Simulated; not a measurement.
`C[S][Hf]([Cl])([S]C)[S]C`, relaxed with RKS PBE0-D4/def2-TZVP in the Gaussian-basis code of the program from a GFN2-xTB geometry. The force threshold is 0.005 eV/Å; the program also tests the step.

The species carries charge 0 and has multiplicity 1. Hf: def2 effective core potential.

Start:

```xyz
17

C    -1.037   -1.929    1.529
S    -0.332   -1.660   -0.144
Hf    0.367    0.580    0.551
Cl    1.804    0.112    2.317
S    -1.807    1.655    0.944
C    -2.126    1.523   -0.863
S     1.533    1.485   -1.403
C     2.752    0.120   -1.225
H    -1.548   -2.889    1.514
H    -0.228   -1.960    2.261
H    -1.754   -1.134    1.761
H    -3.151    1.846   -1.032
H    -2.010    0.484   -1.188
H    -1.441    2.178   -1.406
H     3.449    0.201   -2.056
H     3.294    0.232   -0.283
H     2.235   -0.844   -1.277
```

```tsv
step	energy (eV)	largest force (eV/Å)	largest move (Å)
1	-49582.6960	1.107	0.000
2	-49582.8615	0.605	0.191
3	-49582.9269	0.215	0.148
4	-49582.9501	0.275	0.146
5	-49582.9620	0.200	0.110
6	-49582.9705	0.247	0.199
7	-49582.9844	0.096	0.200
8 (rejected)	-49582.9742	0.518	0.195
9	-49582.9891	0.050	0.067
10	-49582.9942	0.120	0.098
11 (rejected)	-49582.9928	0.316	0.146
13	-49583.0016	0.056	0.073
15	-49583.0064	0.049	0.037
17 (rejected)	-49583.0013	0.413	0.197
19	-49583.0085	0.006	0.021
21	-49583.0107	0.032	0.032
23	-49583.0114	0.087	0.081
25	-49583.0120	0.007	0.026
27	-49583.0121	0.011	0.006
29	-49583.0122	0.001	0.011
30	-49583.0122	0.001	0.009
```

End:

```xyz
17

C    -1.120   -2.020    1.456
S    -0.352   -1.680   -0.168
Hf    0.392    0.529    0.466
Cl    1.651    0.432    2.449
S    -1.536    1.934    0.790
C    -2.245    1.580   -0.858
S     1.645    1.354   -1.409
C     2.949    0.097   -1.158
H    -2.131   -2.388    1.285
H    -0.533   -2.773    1.980
H    -1.194   -1.132    2.092
H    -3.158    1.000   -0.735
H    -1.566    1.022   -1.509
H    -2.467    2.533   -1.338
H     3.061   -0.473   -2.079
H     3.882    0.601   -0.910
H     2.721   -0.616   -0.356
```

It took 71 s on 4 threads of an AMD EPYC 7R13 on a shared host and a share of an NVIDIA H100 80 GB, with 1.1 GiB of host memory at the peak.
